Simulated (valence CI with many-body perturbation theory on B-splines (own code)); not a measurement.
**Ts¹³⁺: calculated level list**

Calculated by configuration interaction combined with many-body perturbation theory (CI+MBPT): four valence electrons over a frozen Dirac-Fock core [Rn] 5f14, a basis of 7 s, 7 p, 8 d, 6 f, 4 g, 1 h functions for each j, with the one-electron correlation potential Σ1, the two-electron term Σ2, the three-electron term Σ3, Breit, model QED; selected CI, second order for the rest, scaled by the run's own slope (own B-spline code, finite nucleus).

No measured spectrum was set against this ion. As an estimate, terms of the open shell hold to 2 to 4 % of their energy, and close levels can change places. Excitations out of the core, of the other parity, are not computed and may begin above about 48.7 eV (a cautious bound); beyond it only levels of the ground parity were kept, without lifetimes. The start configuration was taken from a lighter ion of the sequence.

Levels 1 to 45 of 82, with energies above the lowest level, (6d3/2^4) J=0. "Leading %" is the weight of the configuration and term that name the level; weights of strongly mixed levels are sums over their largest components and can fall short. In the jj column 3d3/2^4 stands for four electrons in 3d with j = 3/2. Lifetimes count E1, E2, E3, M1 and M2 decay at the calculated energies, and are blank where another channel may lead or the interval is too uncertain; long ones can be off by a factor of two.

| No. | Configuration | Term | J | E (cm⁻¹) | Leading % | Lifetime | g | Leading jj |
| --- | --- | --- | --- | --- | --- | --- | --- | --- |
| 1 | 6d⁴ | ³P | 0 | 0 | 59 |  |  | 6d3/2^4 (98 %) |
| 2 | 6d⁴ | ⁵D | 1 | 55447 | 59 | 229 μs | 1.500 | 6d3/2^3 6d5/2 (98 %) |
| 3 | 6d⁴ | ³F | 4 | 71263 | 28 |  | 1.075 | 6d3/2^3 6d5/2 (98 %) |
| 4 | 6d⁴ | ⁵D | 2 | 71933 | 38 | 9.90 ms | 1.226 | 6d3/2^3 6d5/2 (92 %) |
| 5 | 6d⁴ | ³F | 3 | 76397 | 29 | 422 ms | 1.137 | 6d3/2^3 6d5/2 (94 %) |
| 6 | 6d⁴ | ⁵D | 0 | 122340 | 65 | 83.5 μs |  | 6d3/2^2 6d5/2^2 (97 %) |
| 7 | 6d⁴ | ⁵D | 2 | 122750 | 50 | 124 μs | 1.263 | 6d3/2^2 6d5/2^2 (93 %) |
| 8 | 6d⁴ | ³H | 4 | 126410 | 40 | 223 μs | 1.153 | 6d3/2^2 6d5/2^2 (97 %) |
| 9 | 6d⁴ | ⁵D | 3 | 127490 | 49 | 220 μs | 1.176 | 6d3/2^2 6d5/2^2 (93 %) |
| 10 | 6d⁴ | ³H | 5 | 133680 | 67 | 419 μs | 1.087 | 6d3/2^2 6d5/2^2 (99 %) |
| 11 | 6d⁴ | ³P | 1 | 136340 | 42 | 212 μs | 1.104 | 6d3/2^2 6d5/2^2 (95 %) |
| 12 | 6d⁴ | ¹I | 6 | 138360 | 52 | 197 ms | 1.079 | 6d3/2^2 6d5/2^2 (99 %) |
| 13 | 6d⁴ | ³F | 3 | 141690 | 44 | 309 μs | 1.079 | 6d3/2^2 6d5/2^2 (96 %) |
| 14 | 6d⁴ | ³F | 2 | 143010 | 31 | 675 μs | 1.098 | 6d3/2^2 6d5/2^2 (96 %) |
| 15 | 6d⁴ | ³G | 4 | 143420 | 54 | 951 μs | 1.036 | 6d3/2^2 6d5/2^2 (98 %) |
| 16 | 6d⁴ | ³F | 2 | 157830 | 50 | 149 μs | 0.983 | 6d3/2^2 6d5/2^2 (95 %) |
| 17 | 6d⁴ | ³F | 4 | 163260 | 64 | 506 μs | 1.196 | 6d3/2^2 6d5/2^2 (94 %) |
| 18 | 6d⁴ | ¹D | 2 | 175960 | 39 | 1.29 ms | 1.139 | 6d3/2^2 6d5/2^2 (91 %) |
| 19 | 6d⁴ | ³P | 0 | 191760 | 59 | 263 μs |  | 6d3/2^2 6d5/2^2 (76 %) |
| 20 | 6d⁴ | ⁵D | 4 | 194040 | 36 | 94.6 μs | 1.165 | 6d3/2 6d5/2^3 (94 %) |
| 21 | 6d⁴ | ³F | 3 | 194520 | 43 | 83.6 μs | 1.197 | 6d3/2 6d5/2^3 (96 %) |
| 22 | 6d⁴ | ³D | 1 | 199950 | 52 | 67.0 μs | 0.970 | 6d3/2 6d5/2^3 (96 %) |
| 23 | 6d⁴ | ³G | 5 | 202530 | 67 | 171 μs | 1.145 | 6d3/2 6d5/2^3 (99 %) |
| 24 | 6d⁴ | ³H | 6 | 204450 | 52 | 197 μs | 1.086 | 6d3/2 6d5/2^3 (99 %) |
| 25 | 6d⁴ | ³F | 2 | 209520 | 47 | 104 μs | 1.054 | 6d3/2 6d5/2^3 (93 %) |
| 26 | 6d⁴ | ³D | 3 | 212900 | 35 | 141 μs | 1.091 | 6d3/2 6d5/2^3 (97 %) |
| 27 | 6d⁴ | ¹S | 0 | 223370 | 78 | 186 μs |  | 6d3/2 6d5/2^3 (72 %) |
| 28 | 6d⁴ | ³P | 1 | 227430 | 88 | 110 μs | 1.423 | 6d3/2 6d5/2^3 (97 %) |
| 29 | 6d⁴ | ³F | 3 | 228480 | 65 | 160 μs | 1.066 | 6d3/2 6d5/2^3 (98 %) |
| 30 | 6d⁴ | ¹G | 4 | 230650 | 65 | 132 μs | 1.053 | 6d3/2 6d5/2^3 (96 %) |
| 31 | 6d⁴ | ¹D | 2 | 233640 | 60 | 146 μs | 1.130 | 6d3/2 6d5/2^3 (86 %) |
| 32 | 6d³7s | ⁵F | 1 | 251300 | 55 | 28.9 μs | 0.311 | 6d3/2^3 7s (93 %) |
| 33 | 6d³7s | ⁵F | 2 | 258200 | 30 | 13.4 μs | 1.100 | 6d3/2^3 7s (93 %) |
| 34 | 6d⁴ | ³F | 4 | 272010 | 46 | 62.3 μs | 1.166 | 6d5/2^4 (96 %) |
| 35 | 6d⁴ | ¹D | 2 | 281690 | 34 | 61.6 μs | 1.102 | 6d5/2^4 (91 %) |
| 36 | 6d³7s | ⁵F | 3 | 308680 | 73 | 15.2 μs | 1.230 | 6d3/2^2 6d5/2 7s (96 %) |
| 37 | 6d³7s | ⁵F | 2 | 310760 | 51 | 15.5 μs | 1.249 | 6d3/2^2 6d5/2 7s (94 %) |
| 38 | 6d⁴ | ³P | 0 | 310910 | 49 | 46.4 μs |  | 6d5/2^4 (89 %) |
| 39 | 6d³7s | ⁵P | 1 | 316610 | 51 | 15.9 μs | 1.816 | 6d3/2^2 6d5/2 7s (97 %) |
| 40 | 6d³7s | ³G | 4 | 320770 | 40 | 15.6 μs | 1.150 | 6d3/2^2 6d5/2 7s (94 %) |
| 41 | 6d³7s | ³G | 5 | 324430 | 43 | 11.5 μs | 1.162 | 6d3/2^2 6d5/2 7s (96 %) |
| 42 | 6d³7s | ³F | 2 | 325040 | 55 | 7.77 μs | 1.048 | 6d3/2^2 6d5/2 7s (97 %) |
| 43 | 6d³7s | ³G | 3 | 330700 | 53 | 11.1 μs | 0.914 | 6d3/2^2 6d5/2 7s (96 %) |
| 44 | 6d³7s | ¹P | 1 | 332060 | 35 | 8.39 μs | 1.122 | 6d3/2^2 6d5/2 7s (91 %) |
| 45 | 6d³7s | ³H | 4 | 332110 | 43 | 10.4 μs | 0.970 | 6d3/2^2 6d5/2 7s (97 %) |

The ionisation energy to 6d³ ⁴F3/2 of the next ion comes out as 229.52 eV. All 82 levels together are meant to be complete up to 393190 cm⁻¹.

Run time: the calculation behind this took 6.6 min of wall time on one thread of Intel Xeon at 2.3 GHz. The host was shared with other jobs, which can slow a run.
